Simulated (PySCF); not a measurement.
Compound: 4-formylbenzoic acid, C8H6O3.
Cartesian coordinates in Å at the PBE0-D3(BJ)/def2-SVP level; atoms count from 1:
```xyz
17
C8H6O3 angstrom
O     -3.7213    0.7498    1.0279
C     -3.1321    0.0487    0.2458
C     -1.6566    0.0039    0.1093
C     -1.0646   -0.8438   -0.8326
C      0.3183   -0.8819   -0.9596
C      1.1134   -0.0721   -0.1427
C      2.5895   -0.1478   -0.3223
O      3.1400   -0.8492   -1.1323
O      3.2591    0.6496    0.5187
C      0.5235    0.7782    0.8030
C     -0.8581    0.8141    0.9258
H     -3.6840   -0.6351   -0.4493
H     -1.6958   -1.4734   -1.4664
H      0.8111   -1.5309   -1.6859
H      4.2000    0.5285    0.3207
H      1.1584    1.4029    1.4327
H     -1.3520    1.4648    1.6509
```

Method used: PBE0-D3(BJ)/def2-SVP geometry optimisation, gas phase (PySCF).

Take the most abundant isotopes and a rigid rotor. The values belong to one conformer with, in the numbering `[O:1]=[CH:2][c:3]1[cH:4][cH:5][c:6]([C:7](=[O:8])[OH:9])[cH:10][cH:11]1`, O1–C2–C3–C4 180°, C5–C6–C7–O8 1°, C6–C7–O9–H 180°.

Problem. What are A, B and C (cm⁻¹)?

Solution. Ia = 141.47, Ib = 878.46, Ic = 1019.91 u·Å²; 505379 MHz·u·Å²/I gives 3572, 575.3 and 495.5 MHz, that is A = 0.11916, B = 0.01919, C = 0.01653 cm⁻¹.

Problem. Classify the top.

Solution. A near-prolate asymmetric top; Ray's κ = -0.948.

Problem. What does the inertial defect say?

Solution. Planar: Δ = Ic − Ia − Ib = -0.02 u·Å². For a rigid frame Δ = −2 Σ m c², so it vanishes when all atoms lie in the ab plane; here none is more than 0.02 Å from it.

Problem. Predict some low-J microwave lines.

Solution. The dipole components are |μa| = 1.56 D, |μb| = 0.10 D, |μc| = 0.00 D; the mirror of this Cs structure is the ab plane, so μc vanishes by symmetry (the 0.02 D computed is a residue) and there are no c-type lines. The squared components, which scale the intensities, stand as 1.00 : 0.00 (a : b). Some lines, for components of 0.1 D or more:

```tsv
type	branch	J(Ka,Kc)	MHz	lower level (cm⁻¹)
a	Q	4(1,3) ← 4(1,4)	798	0.445
a	R	2(1,2) ← 1(1,1)	2062	0.136
a	R	2(1,1) ← 1(1,0)	2221	0.138
b	Q	1(1,0) ← 1(0,1)	3077	0.036
a	R	3(1,3) ← 2(1,2)	3092	0.204
b	Q	2(1,1) ← 2(0,2)	3158	0.107
a	R	3(0,3) ← 2(0,2)	3206	0.107
a	R	4(1,4) ← 3(1,3)	4121	0.308
a	R	4(2,2) ← 3(2,1)	4298	0.620
a	R	4(1,3) ← 3(1,2)	4440	0.324
b	Q	3(2,2) ← 3(1,3)	9351	0.308
b	R	2(2,1) ← 1(1,0)	11213	0.138
b	R	3(2,2) ← 2(1,1)	12204	0.212
b	R	4(2,2) ← 3(1,3)	13657	0.308
b	Q	3(3,1) ← 3(2,2)	15186	0.620
b	R	3(3,0) ← 2(2,1)	18398	0.512
b	Q	4(4,0) ← 4(3,1)	21256	1.269
b	Q	4(4,1) ← 4(3,2)	21256	1.269
```

Problem. Estimate the classical rotational partition function at 50 K, 100 K and 298.15 K.

Solution. Point group Cs, symmetry number σ = 1; q = (√π/σ)·√((kT/h)³/(ABC)), k/h = 20836.6 MHz/K: 59100 at 50 K, 167000 at 100 K, 860000 at 298.15 K.

No frequency check. Zero-point vibration and centrifugal distortion are left out.

On Intel Xeon Platinum 8375C at 2.90 GHz, one thread, no GPU (shared host), this took 2.7 min of wall time and 0.85 GiB of memory at its peak. That covers the optimisation of the geometry.
